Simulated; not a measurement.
Results of a calculation; reference values are marked as such.
Isoelectronic series with 4 electrons, each ion in its NIST ground configuration. Level of theory: scalar-relativistic Kohn-Sham, r2SCAN, spin-polarised, spherical densities, finite nucleus; meta-GGA in the generalised Kohn-Sham scheme; Fermi nuclear charge, rms radius of each element as measured or else 0.836 A^(1/3) + 0.57 fm (a radial shooting solver on a logarithmic mesh with Libxc functionals). Total energies (hartree) and orbital eigenvalues (hartree):

ion     configuration  E (hartree)         2s         1s
Be           [He] 2s2    -14.65204   -0.21119   -3.99230
Mg8+         [He] 2s2   -162.34245  -11.41068  -58.10880
Ca16+        [He] 2s2   -472.00332  -38.82667  -176.9635
Ni24+        [He] 2s2   -947.09223  -82.82052  -361.8003
Kr32+        [He] 2s2  -1593.09799  -144.0144  -614.6628
Ru40+        [He] 2s2  -2417.84604  -223.3083  -938.4768
Te48+        [He] 2s2  -3431.98035  -321.9387  -1337.226
Nd56+        [He] 2s2   -4649.7007  -441.5672  -1816.223
Er64+        [He] 2s2   -6089.7532  -584.4093  -2382.467
Os72+        [He] 2s2   -7777.2860  -753.4524  -3045.334
Po80+        [He] 2s2   -9746.0965  -952.7585  -3817.378
U88+         [He] 2s2  -12042.0884  -1187.936  -4715.543
Fm96+        [He] 2s2  -14732.4793  -1467.193  -5764.616
Hs104+       [He] 2s2  -17912.0471  -1802.438  -6999.160

Time and hardware: 14 timed runs behind this needed 0.05 to 0.07 s of wall time each (median 0.05 s), on one thread (processor not recorded).
